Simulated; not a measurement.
Values are calculated unless marked as measured or tabulated.
Ge2+, configuration [Ar] 3d10 4s2.

Code: a radial shooting solver on a logarithmic mesh with Libxc functionals. Model: scalar-relativistic Kohn-Sham, exchange-only PBE, spin-polarised, spherical densities, finite nucleus; Fermi nuclear charge, rms radius 4.0742 fm.

Energy parts (Ry):
| part | energy |
|---|---|
| total | -4193.05400 |
| kinetic | 4271.72691 |
| electron-nucleus | -10067.74474 |
| Hartree | 1758.03158 |
| exchange | -155.06775 |

Orbitals (lengths in bohr, moments of r in powers of bohr; <r^-3> diverges for s and p1/2; r(90%) holds 90 % of the orbital's charge):
\begin{tabular}{lrrrrrr}
orbital & occ. & eigenvalue (Ry) & <1/r> & <r^-3> & <r^2> & r(90%) \\ \hline
1s & 2 & -807.1009 & 32.38 & - & 0.002973 & 0.0840 \\
2s & 2 & -102.2075 & 7.106 & - & 0.05204 & 0.325 \\
2p & 6 & -89.49822 & 6.968 & 994.8 & 0.04135 & 0.300 \\
3s & 2 & -13.74157 & 2.283 & - & 0.4497 & 0.934 \\
3p & 6 & -9.86013 & 2.130 & 134.6 & 0.4931 & 0.995 \\
3d & 10 & -3.51847 & 1.784 & 14.22 & 0.6870 & 1.24 \\
4s & 2 & -2.08738 & 0.6694 & - & 4.369 & 2.90 \\
\end{tabular}

The highest occupied level is 4s at -28.400 eV. The density falls to 0.001 e/bohr^3 at r = 3.43 bohr. Summed over all electrons, <r^2> = 19.82 bohr^2, which gives a Langevin (diamagnetic) susceptibility term of -15.7 x 10^-6 cm^3/mol.

Time and hardware: the run behind this took 5.3 s (wall time) on one thread (processor not recorded).
